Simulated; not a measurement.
`BOBF` + `C[SiH](N)[CH2][AlH2]` → `C[SiH](N)BF` + `BO[CH2][AlH2]`  (redistribution)

Program: an electronic-structure code. Geometries: PBE0-D4/def2-TZVP. ΔE: electronic, gas phase. CBS: MP2 limit from def2 TZ/QZ plus the TZ coupled-cluster correction, frozen cores. DFT in def2-TZVPP. B3LYP here is the variant with VWN-RPA as its local correlation; programs differ in this. Each species was taken in one conformer, which may not be the lowest.

Task: Is it downhill or uphill in electronic energy at CCSD(T)/CBS, and by how much? (An estimate is asked.)

Result: Computed: Uphill: ΔE = +289.1 kJ/mol.

Task: What do these levels give: PBE-D4, ωB97X-V, ωB97M-V, PBE, r2SCAN, B3LYP, HF/def2-TZVPP, SCS-MP2/def2-TZVPP, CCSD(T)/def2-TZVPP, SCS-MP2/def2-QZVPP, MP2/CBS(def2), CCSD/CBS(def2)? (Estimate.)

Result: Computed: PBE-D4 264.1, ωB97X-V 277.6, ωB97M-V 289.0, PBE 259.5, r2SCAN 286.4, B3LYP 270.0, HF/def2-TZVPP 294.5, SCS-MP2/def2-TZVPP 292.3, CCSD(T)/def2-TZVPP 286.9, SCS-MP2/def2-QZVPP 294.0, MP2/CBS(def2) 304.6, CCSD/CBS(def2) 290.1 kJ/mol.

Largest T1 diagnostic among the species: 0.014.

The D4 term adds +7.3 kJ/mol with B3LYP and +4.1 kJ/mol with PBE0; it sums over pairs of atoms, weighted by their polarisabilities, and B3LYP, whose exchange is more repulsive, gets the larger term. From PBE to PBE0 (25 % exact exchange), in def2-TZVPP and without D4, ΔE moves by +15.4 kJ/mol.

Wall-clock times of runs on species here (7 to 15 atoms): PBE-D4/def2-TZVPP single point (4 runs), 1.7 to 4.4 s each; wB97X-V/def2-TZVPP single point (4 runs), 4.8 to 12 s each; MP2/def2-QZVPP single point (4 runs), 9.5 to 49 s each; PBE0-D4/def2-TZVP vibrational analysis (3 runs), 52 s to 5 min each. They ran on 2 to 4 threads of various Arm Neoverse and Intel Xeon processors. The hosts were shared with other jobs. The program was a development build.
